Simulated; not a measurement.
All-electron atom: the ytterbium ion Yb+ in [Xe] 4f14 6s1 (the NIST ground configuration). Calculated with a radial shooting solver on a logarithmic mesh with Libxc functionals: scalar-relativistic Kohn-Sham, exchange-only PBE, spin-polarised, spherical densities, finite nucleus; open shells are filled with parallel spins first (spin-orbit coupling, left out, can overturn this in heavy ions); Fermi nuclear charge, rms radius 5.3108 fm.

X-ray form factor f0, the Fourier transform of the density (f0(0) = 69):

| sin(theta)/lambda (1/angstrom) | f0 (electrons) |
|---|---|
| 0.05 | 68.092 |
| 0.1 | 65.759 |
| 0.15 | 62.675 |
| 0.2 | 59.264 |
| 0.25 | 55.745 |
| 0.3 | 52.273 |
| 0.4 | 45.882 |
| 0.5 | 40.458 |
| 0.6 | 35.900 |
| 0.8 | 28.695 |
| 1 | 23.472 |
| 1.25 | 19.168 |
| 1.5 | 16.504 |
| 2 | 13.007 |

Time and hardware: the run behind this took 0.44 s of wall time on one thread (processor not recorded).
